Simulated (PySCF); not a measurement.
# MI cations for M along the sixth-period p block

PBE0 with double-zeta basis sets in PySCF, for the lowest determinant that a PBE0 search found; no spin–orbit coupling. De refers to high-spin ground-configuration atoms (the charge goes to the atom of lower measured ionisation energy or higher electron affinity, which is not always the lowest computed limit). A positive dipole points towards I; it is taken about the centre of mass and depends on that origin.

```json
{"M": "Tl", "basis": "def2-SVP", "charged atom": "Tl+", "state (unpaired electrons)": "doublet (π ↑)", "Re (Å)": "3.411", "ωe (cm⁻¹)": "67.6", "De (eV)": "n/a", "μ (D)": "-2.92"}
{"M": "Pb", "basis": "def2-SVP", "charged atom": "Pb+", "state (unpaired electrons)": "singlet (closed shell)", "Re (Å)": "2.697", "ωe (cm⁻¹)": "205", "De (eV)": "n/a", "μ (D)": "-3.78"}
{"M": "At", "basis": "def2-SVP", "charged atom": "At+", "state (unpaired electrons)": "doublet (π ↑)", "Re (Å)": "2.695", "ωe (cm⁻¹)": "213", "De (eV)": "n/a", "μ (D)": "0.36"}
```

The shortest bond is that of AtI⁺ (2.695 Å), the longest that of TlI⁺ (3.411 Å).

De is n/a where a free atom or ion gave no sound limit at this level.

The state changes along the series, so neighbouring rows are not always alike in their bonding.

These are scalar-relativistic numbers at best; spin–orbit coupling would shift them, the dissociation energy most. States were picked by a PBE0 search and need not be the measured ground states.
